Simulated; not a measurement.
Cost and result for the atomization energy of `[CH3][Ge]([CH3])([CH3])[F]` (14 atoms, 13 bonds).

Cartesian coordinates in Å:
```
C 0.8862 0.4485 -1.5959
Ge 0.1554 -0.3391 0.0227
C 0.7029 0.5816 1.6434
C -1.7580 -0.6616 -0.0722
F 0.8868 -1.9348 0.1296
H 1.9726 0.5141 -1.5243
H 0.4855 1.4528 -1.7488
H 0.6293 -0.1644 -2.4609
H 1.7909 0.6431 1.6910
H 0.3446 0.0425 2.5213
H 0.2952 1.5945 1.6658
H -2.3037 0.2821 -0.1368
H -2.0930 -1.1975 0.8169
H -1.9948 -1.2617 -0.9518
```

Total charge 0; spin multiplicity 1. Correlated methods include outer-core shells of Ge, which these sets cover unevenly. Scalar relativity is left out up to krypton. Geometry: relaxed with PBE0-D4/def2-TZVP. Program: an electronic-structure code. All runs use 4 threads of an Arm Neoverse V2 on a shared host. Times are those of one run each, without the atoms' runs, and a repeat can differ threefold. Electronic energies, without spin–orbit coupling; frozen cores. CCSD(T)/CBS adds CCSD(T) − MP2 in def2-TZVPP to the MP2 limit, and its time is that of the two runs behind it. T1 = 0.010. With those shells the extrapolation isn't a true limit. B3LYP takes the VWN-RPA correlation (the form of Gaussian; ORCA's B3LYP/G). HSE06 is the plane-wave form, built on full-range PBE exchange.

CCSD(T)/CBS is a level of theory with its own doubt, some kJ/mol a heavy atom from the limit and from the frozen cores, so smaller differences don't rank the functionals.

```csv
level,functions,wall time
PBE-D4/def2-TZVPP (with forces),298,3.3 s
PBE0-D4/def2-TZVPP,298,3.8 s
HSE06-D4/def2-TZVPP,298,4.3 s
CAM-B3LYP-D4/def2-TZVPP,298,4.6 s
r2SCAN-D4/def2-TZVPP (with forces),298,6 s
B3LYP-D4/def2-TZVPP (with forces),298,6.5 s
PBE-QIDH/def2-TZVPP,298,7.5 s
ωB97X-V/def2-TZVPP,298,10 s
ωB97M-V/def2-TZVPP (with forces),298,15 s
CCSD(T)/def2-SVP,133,18 s
MP2/def2-QZVPP,587,35 s
CCSD(T)/def2-TZVPP,298,15 min
CCSD(T)/CBS(def2),–,15 min
```

What atomization energy does each give, and how far from CCSD(T)/CBS? (Estimate.)

The calculation gave: 
```json
{"level": "PBE-D4/def2-TZVPP (with forces)", "atomization (kcal/mol)": "1261.1", "difference from CCSD(T)/CBS": "9.7", "per bond": "0.7"}
{"level": "PBE0-D4/def2-TZVPP", "atomization (kcal/mol)": "1247.7", "difference from CCSD(T)/CBS": "-3.7", "per bond": "-0.3"}
{"level": "HSE06-D4/def2-TZVPP", "atomization (kcal/mol)": "1248.2", "difference from CCSD(T)/CBS": "-3.2", "per bond": "-0.2"}
{"level": "CAM-B3LYP-D4/def2-TZVPP", "atomization (kcal/mol)": "1252.2", "difference from CCSD(T)/CBS": "0.8", "per bond": "0.1"}
{"level": "r2SCAN-D4/def2-TZVPP (with forces)", "atomization (kcal/mol)": "1250.9", "difference from CCSD(T)/CBS": "-0.5", "per bond": "0.0"}
{"level": "B3LYP-D4/def2-TZVPP (with forces)", "atomization (kcal/mol)": "1245.1", "difference from CCSD(T)/CBS": "-6.3", "per bond": "-0.5"}
{"level": "PBE-QIDH/def2-TZVPP", "atomization (kcal/mol)": "1244.5", "difference from CCSD(T)/CBS": "-6.9", "per bond": "-0.5"}
{"level": "ωB97X-V/def2-TZVPP", "atomization (kcal/mol)": "1251.0", "difference from CCSD(T)/CBS": "-0.4", "per bond": "0.0"}
{"level": "ωB97M-V/def2-TZVPP (with forces)", "atomization (kcal/mol)": "1247.8", "difference from CCSD(T)/CBS": "-3.6", "per bond": "-0.3"}
{"level": "CCSD(T)/def2-SVP", "atomization (kcal/mol)": "1189.5", "difference from CCSD(T)/CBS": "-61.9", "per bond": "-4.8"}
{"level": "MP2/def2-QZVPP", "atomization (kcal/mol)": "1252.4", "difference from CCSD(T)/CBS": "1.0", "per bond": "0.1"}
{"level": "CCSD(T)/def2-TZVPP", "atomization (kcal/mol)": "1227.5", "difference from CCSD(T)/CBS": "-23.9", "per bond": "-1.8"}
{"level": "CCSD(T)/CBS(def2)", "atomization (kcal/mol)": "1251.4", "difference from CCSD(T)/CBS": "0.0", "per bond": "0.0"}
```

Leaving LDA and LC-ωPBE aside and taking each functional with its dispersion term where it has one, the values, not all of them listed here, spread over 41.6 kcal/mol, from BHLYP-D4 to PBE-D4. LDA lies +151.2 kcal/mol from PBE without D4, its usual overbinding. In def2-TZVPP, CCSD(T) changes the Hartree–Fock value by +283.7 kcal/mol (the triples alone add +14.2 kcal/mol) and MP2 changes it by +294.7 kcal/mol; breaking electron pairs costs correlation energy, which Hartree–Fock lacks. The D4 term adds +9.8 kcal/mol with B3LYP and +5.2 kcal/mol with PBE0; it sums over pairs of atoms, weighted by their polarisabilities, and B3LYP, whose exchange is more repulsive, gets the larger term.

For some Ge, Se and Sn compounds the MP2-based and the directly extrapolated limit differ by 10 to 25 kJ/mol.
